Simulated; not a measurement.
C₁₂H₁₆W⁻, that is W(C5H4Me)2H2 with one electron more. The state is a doublet with charge -1. Geometry PBE-D4/def2-SVP, that of the neutral singlet.

```xyz
29

W    -0.117   -0.390   -0.171
C     1.679    0.589   -1.399
C     1.968    2.041   -1.641
C     2.162   -0.198   -0.295
C     1.749   -1.569   -0.517
C     0.981   -1.620   -1.744
C     0.954   -0.282   -2.269
H     1.150    2.526   -2.207
H     2.904    2.148   -2.231
H     2.100    2.590   -0.689
H     2.803    0.172    0.514
H     2.024   -2.429    0.104
H     0.573   -2.512   -2.231
H     0.451    0.031   -3.191
C    -1.613    0.282    1.563
C    -2.028    1.667    1.961
C    -2.313   -0.581    0.664
C    -1.663   -1.864    0.622
C    -0.532   -1.785    1.524
C    -0.491   -0.451    2.089
H    -1.152    2.288    2.230
H    -2.702    1.623    2.843
H    -2.571    2.176    1.141
H    -3.204   -0.299    0.092
H    -2.016   -2.747    0.080
H     0.140   -2.610    1.784
H     0.206   -0.080    2.849
H    -0.186    1.319   -0.070
H    -1.257   -0.034   -1.402
```

In the def2 sets W takes a core potential; there is no spin–orbit coupling. Single mean-field runs in def2-TZVP are fitted with def2-universal-jkfit. At PBE-D4/def2-TZVP, revPBE-D4/def2-TZVP, r2SCAN-D4/def2-TZVP, PBE0-D4/def2-TZVP and others the highest occupied level of the charge -1 doublet lies above zero (up to 2.94 eV). By energy differences it is unbound by 1.09 eV (vertical, against the charge 0 singlet, at revPBE-D4/def2-TZVP) and held by the finite basis.

**Question.** Estimate the α-spin orbital energies around the gap (eV) with PBE-D4/def2-TZVP, revPBE-D4/def2-TZVP, r2SCAN-D4/def2-TZVP, PBE0-D4/def2-TZVP, CAM-B3LYP-D4/def2-TZVP.

**Answer.** 
| orbital | PBE-D4/def2-TZVP | revPBE-D4/def2-TZVP | r2SCAN-D4/def2-TZVP | PBE0-D4/def2-TZVP | CAM-B3LYP-D4/def2-TZVP |
| --- | --- | --- | --- | --- | --- |
| HOMO−9 | -4.83 | -4.75 | -5.12 | -6.19 | -7.55 |
| HOMO−8 | -4.77 | -4.71 | -5.06 | -6.17 | -7.51 |
| HOMO−7 | -2.98 | -2.89 | -3.12 | -4.01 | -5.23 |
| HOMO−6 | -2.80 | -2.73 | -3.05 | -3.95 | -5.13 |
| HOMO−5 | -2.66 | -2.58 | -2.85 | -3.73 | -4.93 |
| HOMO−4 | -2.65 | -2.56 | -2.77 | -3.66 | -4.78 |
| HOMO−3 | -2.38 | -2.30 | -2.55 | -3.42 | -4.60 |
| HOMO−2 | -2.15 | -2.05 | -2.29 | -3.12 | -4.26 |
| HOMO−1 | 0.12 | 0.22 | 0.03 | -0.73 | -1.80 |
| HOMO | 2.83 | 2.94 | 2.94 | 2.59 | 1.98 |
| LUMO | 3.40 | 3.52 | 3.62 | 4.20 | 5.11 |
| LUMO+1 | 3.62 | 3.73 | 3.94 | 4.58 | 5.50 |
| LUMO+2 | 3.83 | 3.95 | 4.12 | 4.64 | 5.53 |
| LUMO+3 | 3.90 | 4.01 | 4.19 | 4.80 | 5.69 |
| LUMO+4 | 3.95 | 4.07 | 4.28 | 4.82 | 5.87 |
| LUMO+5 | 4.08 | 4.18 | 4.43 | 4.90 | 5.95 |
| β HOMO | 0.20 | 0.30 | 0.16 | -0.60 | -1.64 |
| β LUMO | 3.07 | 3.16 | 3.62 | 3.87 | 4.65 |

Wall times with 29 atoms in the input: PBE-D4/def2-TZVP single point, 4.9 s; revPBE-D4/def2-TZVP single point, 6 s; PBE0-D4/def2-TZVP single point, 6 s; CAM-B3LYP-D4/def2-TZVP single point, 7.5 s; r2SCAN-D4/def2-TZVP single point, 9 s. They ran on one NVIDIA H100 GPU, with 2 threads of AMD EPYC 7R13. Launch command: `dft run in.yaml --threads 2 --pin off --events-out ev --progress --plain --max-ram 32768MiB --backend cuda --devices 0, --max-vram 18GiB`. This isn't a like-for-like benchmark. The hosts and some GPUs were shared with other jobs. The program was a development build.
